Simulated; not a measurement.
Task: Name a neutral molecule of C, O, S, Si and H with HOMO energy (ωB97M-V/def2-TZVPP) between -9.40 and -9.10 eV and HOMO–LUMO gap (ωB97M-V/def2-TZVPP) between 10.95 and 11.25 eV (PBE0-D4/def2-TZVP geometry).

Result: `O[SiH2]CS` (-9.28 eV, 11.16 eV); `O[SiH]1CS1` (-9.27 eV, 11.20 eV); `CS[SiH2]O` (-9.28 eV, 11.17 eV); `OC1=C[SiH]1S` (-9.36 eV, 11.20 eV); `[SiH3]OCCS` (-9.28 eV, 11.04 eV); `C[SiH](O)CS` (-9.18 eV, 11.15 eV). Other molecules can fit too; these were computed, each in one conformer that needn't be the lowest.

Wall-clock times of runs on species here: PBE0-D4/def2-TZVP vibrational analysis (4 runs), 98 s to 4.7 min each. They ran on 2 to 4 threads of various AMD EPYC and Arm Neoverse processors (where recorded). Some shared hosts; development build.
